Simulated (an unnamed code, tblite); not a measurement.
Spin states of cis-Co(H2O)2(tfac)2 (C10H12CoF6O6), formally d⁷, each relaxed with PBE-D4/def2-SVP in the unnamed code. Electronic energies in the gas phase.

The xTB rows come from tblite. HSE06 is defined as in plane-wave codes, on full-range PBE exchange. Correlated methods freeze 27 core orbitals; core or outer-core shells of Co are correlated, in sets that lack core-valence functions. The rows differ in basis, and correlated rows in double-zeta sets carry the largest basis error. Single mean-field runs in def2-TZVP are fitted with def2-universal-jkfit. The name describes the quartet; other states may take another shape.

Doublet geometry:

```xyz
35

Co    0.8992   -0.4383    0.7754
O     0.7210   -0.9988    2.9579
H     0.4296   -1.8758    2.6202
H    -0.1305   -0.5453    3.1156
O     2.8273   -1.0973    0.5118
H     3.2761   -0.2483    0.7257
H     2.7980   -1.0833   -0.4702
O    -0.8802    0.2054    0.8461
C    -1.1821    1.4466    0.7090
C    -2.6346    1.7306    0.4219
C    -0.2495    2.5139    0.7719
C     1.1261    2.3203    0.9379
C     2.0564    3.5272    1.0937
F     2.5541    3.5781    2.3518
F     1.4271    4.6983    0.8528
F     3.1031    3.4353    0.2452
O     1.7506    1.1995    0.9989
H    -3.2795    1.0066    0.9555
H    -2.8032    1.5840   -0.6670
H    -2.9254    2.7654    0.6817
H    -0.6195    3.5422    0.6875
O     0.1865   -2.1989    0.6638
C    -0.4624   -2.6756   -0.3396
C    -1.1329   -4.0052   -0.0922
C    -0.5952   -2.0401   -1.5959
C     0.0416   -0.8325   -1.9477
C    -0.4049   -0.1287   -3.2434
F    -1.1771    0.9437   -2.9200
F    -1.1367   -0.9216   -4.0608
F     0.6497    0.3260   -3.9448
O     0.9163   -0.1865   -1.2920
H    -1.8371   -3.9148    0.7607
H    -0.3705   -4.7558    0.2016
H    -1.6796   -4.3750   -0.9783
H    -1.2618   -2.5014   -2.3345
```

Quartet geometry:

```xyz
35

Co   -0.819   -0.973   -0.666
O    -2.991   -1.248   -0.783
H    -3.013   -0.567   -1.496
H    -3.234   -0.733    0.013
O    -0.323   -2.712   -1.910
H    -0.178   -3.245   -1.093
H     0.589   -2.456   -2.157
O    -1.148    0.370    0.812
C    -0.469    0.365    1.893
C    -0.362    1.678    2.632
C     0.217   -0.771    2.415
C     0.224   -2.032    1.806
C     0.929   -3.202    2.515
F     0.023   -4.131    2.896
F     1.615   -2.820    3.614
F     1.798   -3.800    1.670
O    -0.319   -2.368    0.699
H    -1.253    2.301    2.430
H     0.525    2.217    2.235
H    -0.219    1.548    3.721
H     0.754   -0.660    3.364
O    -1.377    0.400   -2.047
C    -0.748    1.495   -2.249
C    -1.498    2.574   -2.995
C     0.582    1.742   -1.811
C     1.384    0.799   -1.148
C     2.762    1.248   -0.628
F     2.701    1.384    0.724
F     3.164    2.435   -1.136
F     3.710    0.335   -0.904
O     1.106   -0.410   -0.852
H    -2.391    2.871   -2.405
H    -1.874    2.166   -3.956
H    -0.883    3.470   -3.192
H     1.018    2.728   -2.012
```

Run but left out: HF/STO-3G, HF/def2-SVP, MP2/def2-SVP (doublet: ⟨S²⟩ 1.34 to 2.86, where a pure state has 0.75).

Only these spin states were relaxed.

Q: Estimate which spin state lies lowest at each of these levels, and by how much: GFN1-xTB; GFN2-xTB; PBE-D4/def2-TZVP; BLYP-D4/def2-TZVP; r2SCAN-D4/def2-TZVP; r2SCANh-D4/def2-TZVP; PBE0-D4/def2-TZVP; HSE06-D4/def2-TZVP; RPA@PBE/def2-SVP.

A: 
```json
{"level": "GFN1-xTB", "quartet − doublet (kcal/mol)": "34.1", "lowest of these": "doublet", "remarks": "–"}
{"level": "GFN2-xTB", "quartet − doublet (kcal/mol)": "30.4", "lowest of these": "doublet", "remarks": "–"}
{"level": "PBE-D4/def2-TZVP", "quartet − doublet (kcal/mol)": "0.6", "lowest of these": "doublet", "remarks": "–"}
{"level": "BLYP-D4/def2-TZVP", "quartet − doublet (kcal/mol)": "0.6", "lowest of these": "doublet", "remarks": "–"}
{"level": "r2SCAN-D4/def2-TZVP", "quartet − doublet (kcal/mol)": "-7.0", "lowest of these": "quartet", "remarks": "spin-contaminated (⟨S²⟩ 0.87) (doublet)"}
{"level": "r2SCANh-D4/def2-TZVP", "quartet − doublet (kcal/mol)": "-12.9", "lowest of these": "quartet", "remarks": "spin-contaminated (⟨S²⟩ 1.02) (doublet)"}
{"level": "PBE0-D4/def2-TZVP", "quartet − doublet (kcal/mol)": "-15.9", "lowest of these": "quartet", "remarks": "spin-contaminated (⟨S²⟩ 0.99) (doublet)"}
{"level": "HSE06-D4/def2-TZVP", "quartet − doublet (kcal/mol)": "-16.0", "lowest of these": "quartet", "remarks": "spin-contaminated (⟨S²⟩ 0.99) (doublet)"}
{"level": "RPA@PBE/def2-SVP", "quartet − doublet (kcal/mol)": "-15.3", "lowest of these": "quartet", "remarks": "–"}
```

Change of the quartet − doublet gap on mixing in exact exchange, in kcal/mol: PBE to PBE0 (25 % exact exchange) -16.4; r2SCAN to r2SCANh (10 % exact exchange) -5.9. The xTB methods have no term that favours high spin, so they put low spin too low.

| state | donor atoms | mean metal–ligand distance (Å) | range (Å) | Mulliken spin on the metal (PBE0) |
| --- | --- | --- | --- | --- |
| doublet | 6 | 2.009 | 1.86–2.26 | 0.95 |
| quartet | 6 | 2.078 | 2.01–2.19 | 2.76 |

⟨S²⟩ at PBE0-D4/def2-TZVP: doublet 0.99 (pure 0.75).

Cost (inputs of 35 atoms), on 2 threads of AMD EPYC 7R13, plus one NVIDIA H100 GPU: BLYP-D4/def2-TZVP single point in the unnamed code (2 runs), 9.5 s each on one NVIDIA H100 GPU, with 2 threads; PBE-D4/def2-TZVP single point in the unnamed code (2 runs), 10 to 12 s each on one NVIDIA H100 GPU, with 2 threads; r2SCANh-D4/def2-TZVP single point in the unnamed code (2 runs), 13 to 30 s each on one NVIDIA H100 GPU, with 2 threads; PBE0-D4/def2-TZVP single point in the unnamed code (2 runs), 19 to 31 s each on one NVIDIA H100 GPU, with 2 threads; PBE-D4/def2-SVP relaxation in the unnamed code (2 runs), 81 s to 2.7 min each on one NVIDIA H100 GPU, with 2 threads. The hosts and some GPUs were shared, so the times are rough. The unnamed code was a development build.
